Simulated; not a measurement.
All-electron atom: Tl4+ in [Xe] 4f14 5d9 (the NIST ground configuration).

Calculated with a radial shooting solver on a logarithmic mesh with Libxc functionals: Dirac Kohn-Sham, PBEsol, spin-unpolarised, spherical densities, finite nucleus; open shells are shared between the two j in proportion to 2j + 1; Fermi nuclear charge, rms radius 5.4759 fm.

Energy parts (eV):
part                       energy
total                  -551685.56
kinetic                 638644.68
electron-nucleus      -1390136.47
Hartree                 210007.03
exchange-correlation    -10200.79

Orbitals (lengths in bohr, moments of r in powers of bohr; <r^-3> diverges for s and p1/2; r(90%) holds 90 % of the orbital's charge):
orbital  occ.  eigenvalue (eV)      <r>  r(90%)      <r^2>  <r^-3>  small-component weight
1s1/2       2        -85450.14  0.01633  0.0299  0.0003693       -                9.51e-02
2s1/2       2        -15241.33  0.06809   0.107   0.005553       -                2.19e-02
2p1/2       2        -14639.07  0.05590  0.0934   0.003913       -                2.20e-02
2p3/2       4        -12574.75  0.06469   0.105   0.005096   22390                1.94e-02
3s1/2       2        -3672.819   0.1771   0.261    0.03601       -                7.34e-03
3p1/2       2        -3399.733   0.1674   0.252    0.03274       -                7.30e-03
3p3/2       4        -2940.856   0.1835   0.275    0.03911    5258                6.55e-03
3d3/2       4        -2487.669   0.1595   0.248    0.02988   921.7                6.44e-03
3d5/2       6        -2389.625   0.1644   0.255    0.03160   756.4                6.24e-03
4s1/2       2        -855.3373   0.3917   0.562     0.1733       -                2.52e-03
4p1/2       2        -737.4630   0.3931   0.571     0.1761       -                2.42e-03
4p3/2       4        -625.7893   0.4276   0.620     0.2078    1284                2.13e-03
4d3/2       4        -432.7931   0.4334   0.646     0.2171   203.5                1.93e-03
4d5/2       6        -411.9507   0.4445   0.662     0.2282   163.1                1.86e-03
4f5/2       6        -162.7038   0.4642   0.740     0.2589   35.27                1.49e-03
4f7/2       8        -158.0990   0.4707   0.750     0.2662   33.45                1.46e-03
5s1/2       2        -176.5311   0.8755    1.25     0.8589       -                6.67e-04
5p1/2       2        -136.7295   0.9365    1.35     0.9885       -                5.82e-04
5p3/2       4        -116.1731    1.027    1.48      1.188   233.1                4.93e-04
5d3/2     3.6         -60.9218    1.275    1.90      1.867   24.74                3.19e-04
5d5/2     5.4         -58.4469    1.314    1.96      1.982   19.44                3.01e-04

The highest occupied level is 5d5/2 at -58.447 eV. For comparison, the ionisation energy in NIST's Atomic Spectra Database is 62.6 eV (measured). In exact Kohn-Sham theory the highest level is minus the ionisation energy, but local and semilocal functionals leave it too shallow, through self-interaction and a potential that decays too fast; potentials with the right tail come closer. The electron density at the nucleus is 2.519e+06 e/bohr^3. Summed over all electrons, <r^2> = 33.96 bohr^2, which gives a Langevin (diamagnetic) susceptibility term of -26.9 x 10^-6 cm^3/mol.

Beside tabulated values, note that spin-unpolarised runs miss the spin-polarisation part of the exchange energy of open shells.

The run behind this took 0.2 s on one thread of Arm Neoverse N1. The host was shared with other jobs.
